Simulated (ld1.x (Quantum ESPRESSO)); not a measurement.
## Logarithmic derivatives: rhodium, RRKJ

ld1.x (Quantum ESPRESSO) 7.5 input, shortened:

```
&input
   title='Rh', zed=45., rel=2, dft='BLYP', iswitch=3,
   config='[Kr] 4d8.5 5s0.5 5p0', rel_dist='average'
 /
 &inputp
   pseudotype=2, tm=.false., lloc=0,
   nlcc=.false.
 /
3
4P  2  1   6.00   0.00  1.80  1.80  0.0
4D  3  2   8.50   0.00  1.75  1.75  0.0
4S  1  0   2.00   0.00  1.25  1.25  0.0
 &test
   configts(1)='4s2 4p6 4d8.5 5s0.5 5p0'
 /
```

Open shells are filled in proportion to 2j + 1 (rel_dist='average').

Occupied shells without a wave of their own: 5s. They enter only through the test configuration that unscreens the potential.

The phase is arctan(r·u′/u) with u = r·R(r), unwrapped; energies in Ry, scanned from -8 to 5 Ry. A pole is an energy at which the radial function vanishes at the test radius. The pseudo phase is shifted by a multiple of π to meet the all-electron one at the reference energy, and phase errors are pseudo minus all-electron; the curves can meet again beyond the range given. Levels narrower than the energy grid can be missing from the lists of poles.

```json
{"channel": "s", "radius (bohr)": "1.94", "reference energy (Ry)": "-5.94", "poles, all-electron": "-5.70", "poles, pseudo": "-5.70", "unbroken range about the reference energy with phases within 0.05 rad": "below -0.2", "phase error 1 Ry above the reference energy (rad)": "-0.001"}
{"channel": "p1/2", "radius (bohr)": "1.94", "reference energy (Ry)": "-3.78", "poles, all-electron": "-3.38", "poles, pseudo": "-3.38", "unbroken range about the reference energy with phases within 0.05 rad": "below 0.8", "phase error 1 Ry above the reference energy (rad)": "-0.002"}
{"channel": "p3/2", "radius (bohr)": "1.94", "reference energy (Ry)": "-3.49", "poles, all-electron": "-3.02", "poles, pseudo": "-3.03", "unbroken range about the reference energy with phases within 0.05 rad": "below 0.4", "phase error 1 Ry above the reference energy (rad)": "-0.003"}
{"channel": "d3/2", "radius (bohr)": "1.94", "reference energy (Ry)": "-0.36", "poles, all-electron": "0.88", "poles, pseudo": "0.88", "unbroken range about the reference energy with phases within 0.05 rad": "the whole range", "phase error 1 Ry above the reference energy (rad)": "-0.000"}
{"channel": "d5/2", "radius (bohr)": "1.94", "reference energy (Ry)": "-0.33", "poles, all-electron": "0.94", "poles, pseudo": "0.94", "unbroken range about the reference energy with phases within 0.05 rad": "the whole range", "phase error 1 Ry above the reference energy (rad)": "-0.000"}
```

Phases in the d3/2 channel:

```
E (Ry)  all-electron  pseudo
 -8.00         1.385   1.385
 -7.52         1.379   1.379
 -7.04         1.372   1.372
 -6.56         1.364   1.364
 -6.08         1.355   1.355
 -5.60         1.345   1.345
 -5.12         1.333   1.333
 -4.64         1.319   1.319
 -4.16         1.302   1.302
 -3.68         1.280   1.280
 -3.20         1.251   1.251
 -2.72         1.212   1.212
 -2.24         1.152   1.151
 -1.76         1.048   1.048
 -1.28         0.824   0.824
 -0.80         0.158   0.158
 -0.32        -0.929  -0.929
  0.16        -1.355  -1.355
  0.64        -1.520  -1.521
  1.12        -1.611  -1.612
  1.60        -1.675  -1.675
  2.08        -1.727  -1.727
  2.56        -1.776  -1.777
  3.04        -1.830  -1.831
  3.52        -1.893  -1.894
  4.00        -1.976  -1.977
  4.48        -2.096  -2.098
  4.96        -2.290  -2.293
```

Cost: the run behind this needed 4.9 s of wall time on one thread (processor not recorded).
